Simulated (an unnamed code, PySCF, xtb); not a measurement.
Pulling on the B1–H2 bond in BH3Se (SMILES B[SeH]) (multiplicity 1 held, fragments rigid). Energies count from the point at 1.186 Å.
Geometry at that point (charge 0, multiplicity 1):
```
atom    x (Å)    y (Å)    z (Å)
----  -------  -------  -------
B      0.4501  -0.0398  -1.5025
H     -0.2892  -0.5600  -2.2704
H      1.4866   0.4372  -1.8194
Se    -0.1317  -0.0109   0.3152
H      1.0302   0.6917   0.8871
```

| level | energy at R = 3.795 Å (kcal/mol) | cost |
|---|---|---|
| GFN2-xTB | 125.94 | - |
| R-HF/3-21G | 189.05 | - |
| U-HF/LANL2DZ | 88.77 | - |
| R-HF/cc-pVTZ | 174.06 | - |
| U-HF/cc-pVTZ | 88.31 | - |
| R-PBE/cc-pVTZ | 130.57 | ×1 |
| U-PBE/cc-pVTZ | 106.16 | - |
| R-r2SCAN/cc-pVTZ | 138.84 | ×2 |
| U-r2SCAN/cc-pVTZ | 105.02 | - |
| R-B3LYP/LANL2DZ | 146.88 | - |
| R-B3LYP/cc-pVTZ | 140.86 | ×1 |
| U-B3LYP/cc-pVTZ | 109.67 | - |
| R-wB97X-V/cc-pVTZ | 161.67 | ×3 |
| U-wB97X-V/cc-pVTZ | 111.53 | - |
| R-MP2/cc-pVTZ | 144.39 | - |
| U-MP2/cc-pVTZ | 107.92 | - |
| R-SCS-MP2/cc-pVTZ | 139.44 | - |
| U-SCS-MP2/cc-pVTZ | 110.76 | - |
| R-CCSD/cc-pVTZ | 119.36 | - |
| U-CCSD/cc-pVTZ | 109.39 | - |
| R-CCSD(T)/cc-pVTZ | 98.87 | ×5 |
| U-CCSD(T)/cc-pVTZ | 109.67 | - |
| CASSCF(2,2)/cc-pVTZ | 97.39 | - |
| SC-NEVPT2 on CASSCF(2,2)/cc-pVTZ | 106.23 | - |
| FIC-NEVPT4(SD) on CASSCF(2,2)/cc-pVTZ | 108.79 | - |
| FIC-MRCISD on CASSCF(2,2)/cc-pVTZ | 107.77 | - |
| FIC-MRCISD+Q on CASSCF(2,2)/cc-pVTZ | 109.00 | - |

The rows run from 88.31 (U-HF/cc-pVTZ) to 189.05 kcal/mol (R-HF/3-21G). In cc-pVTZ the value moves U-HF 88.31, U-MP2 107.92, U-CCSD 109.39, U-CCSD(T) 109.67, a shift of 21.37 from U-HF to U-CCSD(T). The 4 U-functionals in cc-pVTZ without D3 or D4 span 6.51, from U-r2SCAN to U-wB97X-V. With the bond this far stretched, R-CCSD (119.36) ends too high and R-CCSD(T) (98.87) too low beside U-CCSD(T) (109.67) and FIC-MRCISD+Q (109.00): this is a failure of coupled cluster on a closed-shell reference, and neither value is the bond's true energy.

R- and RO- levels are restricted; in cc, def2 and unpolarised 6-31G sets they are followed outwards from rest. Unrestricted levels (U-) break spin symmetry where that is lower. Active spaces are followed from a long bond inwards. Curves can end on different states.

Frozen-core correlation. Filled d and f shells under p-block atoms count as core. Rows in 3-21G, LANL2DZ carry no dispersion term and start afresh at each structure; the Pople sets are all-electron and without relativity. LANL2DZ brings its own core potentials from Na on.

Doubts at one or more of the structures used: a restricted determinant that unrestricted orbitals would lower (R-HF/3-21G, R-HF/cc-pVTZ, R-PBE/cc-pVTZ, R-r2SCAN/cc-pVTZ, R-B3LYP/cc-pVTZ, R-wB97X-V/cc-pVTZ, R-MP2/cc-pVTZ, R-SCS-MP2/cc-pVTZ, R-CCSD/cc-pVTZ, R-CCSD(T)/cc-pVTZ); a spin-contaminated determinant (U-HF/LANL2DZ, U-HF/cc-pVTZ, U-PBE/cc-pVTZ, U-r2SCAN/cc-pVTZ, U-B3LYP/cc-pVTZ, U-wB97X-V/cc-pVTZ, U-MP2/cc-pVTZ, U-SCS-MP2/cc-pVTZ, U-CCSD/cc-pVTZ, U-CCSD(T)/cc-pVTZ); other coupled-cluster roots lie near (R-CCSD/cc-pVTZ, R-CCSD(T)/cc-pVTZ); T1 above 0.05 (R-CCSD/cc-pVTZ, R-CCSD(T)/cc-pVTZ).

Programs: the unnamed code with Gaussian orbitals; PySCF for 3-21G rows, LANL2DZ rows; xtb for the GFN methods. Each number belongs to the level named beside it. The GFN methods have no spin term and hold the electronic entropy of 300 K.

Costs are rough ratios of core time to R-PBE/cc-pVTZ (about 1.7 s over the structures, on one shared machine); a dash marks a level with no comparable run of its own.
